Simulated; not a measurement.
The numbers below are computed, except where a source is named.
Task: Rf, configuration [Rn] 5f14 6d2 7s2 (the NIST ground configuration). Level of theory: Dirac Kohn-Sham, PBEsol, spin-unpolarised, spherical densities, finite nucleus; open shells fill j = l - 1/2 first; Fermi nuclear charge, rms radius 5.95 fm (estimated from 0.836 A^(1/3) + 0.57 fm) (a radial shooting solver on a logarithmic mesh with Libxc functionals).

Spin-orbit splittings of the eigenvalues, e(l+1/2) - e(l-1/2), with zeta = 2 splitting/(2l+1) and mean radii in bohr:

shell  occ.  splitting (eV)  zeta (eV)  <r> j=l-1/2  <r> j=l+1/2
2p        6            7188       4792      0.03663      0.04864
3p        6               ?          ?       0.1130       0.1344
3d       10           317.4      127.0       0.1151       0.1211
4p        6           471.9      314.6       0.2576       0.2978
4d       10           81.66      32.66       0.2904       0.3016
4f       14           23.20      6.630       0.2827       0.2880
5p        6           126.7      84.49       0.5389       0.6223
5d       10           18.51      7.403       0.6730       0.7007
5f       14           2.982     0.8520       0.9307       0.9617
6p        6           20.37      13.58        1.262        1.544
6d        2          0.8448     0.3379        2.700        3.052
7p        0          0.9987     0.6658        4.498        5.916

Estimate the 3p splitting.

Result: 1708 eV (zeta = 1139 eV).

Time and hardware: the calculation behind this took 0.27 s on one thread (processor not recorded).
